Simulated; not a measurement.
Reactions of CCl$_{2}$InN (`N#[C][In]([Cl])[Cl]`).

Calculated with an electronic-structure code (gas phase, PBE0-D4/def2-TZVP geometries, no zero-point term in ΔE). CCSD(T)/CBS adds triple-zeta CCSD(T) − MP2 to the extrapolated MP2 energy (def2 sets, frozen cores). This one scheme is used for every species. DFT in def2-TZVPP. Elements past krypton have def2 core potentials. For Cd, In, Se outer-core shells are correlated without core-valence functions, which leaves a few kJ/mol of doubt a bond. Scalar relativity is left out up to krypton. Each species was taken in one conformer, which may not be the lowest.

```json
{"reaction": "`N#[C][In]([Cl])[Cl]` + NH₃ → `[NH2][In]([Cl])[Cl]` + `C#N`", "CCSD(T)/def2-SVP (kJ/mol)": "17", "PBE0-D4 (kJ/mol)": "14", "HF/CBS(def2) (kJ/mol)": "22", "CCSD/CBS(def2) (kJ/mol)": "10", "CCSD(T)/CBS(def2) (kJ/mol)": "10"}
{"reaction": "`N#[C][In]([Cl])[Cl]` + `[CH3][Cd][SH]` → `[CH3][In]([Cl])[C]#N` + `[SH][Cd][Cl]`", "CCSD(T)/def2-SVP (kJ/mol)": "-22", "PBE0-D4 (kJ/mol)": "-31", "HF/CBS(def2) (kJ/mol)": "-47", "CCSD/CBS(def2) (kJ/mol)": "-37", "CCSD(T)/CBS(def2) (kJ/mol)": "-33"}
{"reaction": "`N#[C][In]([Cl])[Cl]` + pyrrole → `N#Cc1ccc[nH]1` + `[Cl][InH][Cl]`", "CCSD(T)/def2-SVP (kJ/mol)": "12", "PBE0-D4 (kJ/mol)": "-5", "HF/CBS(def2) (kJ/mol)": "21", "CCSD/CBS(def2) (kJ/mol)": "19", "CCSD(T)/CBS(def2) (kJ/mol)": "17"}
{"reaction": "`N#[C][In]([Cl])[Cl]` + CH₃SH → `C[S][In]([Cl])[Cl]` + `C#N`", "CCSD(T)/def2-SVP (kJ/mol)": "-56", "PBE0-D4 (kJ/mol)": "-68", "HF/CBS(def2) (kJ/mol)": "-50", "CCSD/CBS(def2) (kJ/mol)": "-64", "CCSD(T)/CBS(def2) (kJ/mol)": "-66"}
{"reaction": "`N#[C][In]([Cl])[Cl]` + `O=C=[N][AlH][Cl]` → `O=C=[N][In]([Cl])[Cl]` + `N#[C][AlH][Cl]`", "CCSD(T)/def2-SVP (kJ/mol)": "58", "PBE0-D4 (kJ/mol)": "54", "HF/CBS(def2) (kJ/mol)": "56", "CCSD/CBS(def2) (kJ/mol)": "50", "CCSD(T)/CBS(def2) (kJ/mol)": "49"}
{"reaction": "`N#[C][In]([Cl])[Cl]` + `OC[SeH]` → `[OH][In]([Cl])[Cl]` + `N#CC[SeH]`", "CCSD(T)/def2-SVP (kJ/mol)": "-51", "PBE0-D4 (kJ/mol)": "-62", "HF/CBS(def2) (kJ/mol)": "-53", "CCSD/CBS(def2) (kJ/mol)": "-64", "CCSD(T)/CBS(def2) (kJ/mol)": "-64"}
{"reaction": "`N#[C][In]([Cl])[Cl]` + propane → `[Cl][InH][Cl]` + `CC(C)C#N`", "CCSD(T)/def2-SVP (kJ/mol)": "22", "PBE0-D4 (kJ/mol)": "7", "HF/CBS(def2) (kJ/mol)": "20", "CCSD/CBS(def2) (kJ/mol)": "19", "CCSD(T)/CBS(def2) (kJ/mol)": "20"}
{"reaction": "`N#[C][In]([Cl])[Cl]` + `N=C=O` → `O=C=[N][In]([Cl])[Cl]` + `C#N`", "CCSD(T)/def2-SVP (kJ/mol)": "-29", "PBE0-D4 (kJ/mol)": "-24", "HF/CBS(def2) (kJ/mol)": "-36", "CCSD/CBS(def2) (kJ/mol)": "-33", "CCSD(T)/CBS(def2) (kJ/mol)": "-32"}
```

Largest T1 diagnostic: 0.018, for `N=C=O`.

Wall-clock times of runs on species here (3 to 12 atoms): PBE0-D4/def2-TZVPP single point (21 runs), 0.3 to 4.7 s each on 2 to 4 threads; CCSD(T)/def2-SVP single point (21 runs), 0.2 to 12 s each on 2 to 4 threads; PBE0-D4/def2-TZVP relaxation (21 runs), 1.3 to 99 s each on 2 to 4 threads, plus one NVIDIA H100 GPU for one of the runs; CCSD(T)/def2-TZVPP single point (21 runs), 0.6 s to 5.3 min each on 2 to 4 threads, plus one NVIDIA H100 GPU for one of the runs; PBE0-D4/def2-TZVP vibrational analysis (21 runs), 3.6 s to 3.5 min each on 2 to 4 threads, plus one NVIDIA H100 GPU for one of the runs. They ran on various AMD EPYC, Arm Neoverse and Intel Xeon processors (where recorded). Some hosts and some GPUs were shared, so the times are rough. The program was a development build.
